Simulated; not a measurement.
Te2+, configuration [Kr] 4d10 5s2 5p2.

All-electron calculation, Dirac Kohn-Sham, PBE, spin-unpolarised, spherical densities, point nucleus; open shells fill j = l - 1/2 first. Program: a radial shooting solver on a logarithmic mesh with Libxc functionals.

Energy parts (hartree):
| part | energy |
|---|---|
| total | -6795.83745 |
| kinetic | 7187.50425 |
| electron-nucleus | -16474.64873 |
| Hartree | 2666.81229 |
| exchange-correlation | -175.50527 |

Orbitals (lengths in bohr, moments of r in powers of bohr; r(max) is where P^2 peaks):
orbital  occ.  eigenvalue (hartree)   r(max)
1s1/2       2             -1162.240  0.01793
2s1/2       2             -178.7673   0.1015
2p1/2       2             -167.5301  0.07795
2p3/2       4             -157.4426  0.08265
3s1/2       2             -36.14012   0.2928
3p1/2       2             -31.52122   0.2792
3p3/2       4             -29.64103   0.2898
3d3/2       4             -21.49688   0.2361
3d5/2       6             -21.10374   0.2391
4s1/2       2              -6.73530   0.7014
4p1/2       2              -5.14796   0.7217
4p3/2       4              -4.79086   0.7460
4d3/2       4              -2.25837   0.8057
4d5/2       6              -2.20423   0.8145
5s1/2       2              -1.19297    1.756
5p1/2       2              -0.83923    1.996
5p3/2       0              -0.80016    2.070
5d3/2       0              -0.37595    3.008
5d5/2       0              -0.37263    3.039
6s1/2       0              -0.38037    4.263

The highest occupied level is 5p1/2 at -22.837 eV. For comparison, the ionisation energy in NIST's Atomic Spectra Database is 27.84 eV (measured). In exact Kohn-Sham theory the highest level is minus the ionisation energy, but local and semilocal functionals leave it too shallow, through self-interaction and a potential that decays too fast; potentials with the right tail come closer.

Beside tabulated values, note that spin-unpolarised runs miss the spin-polarisation part of the exchange energy of open shells.

The calculation behind this took 0.1 s of wall time on one thread (processor not recorded).
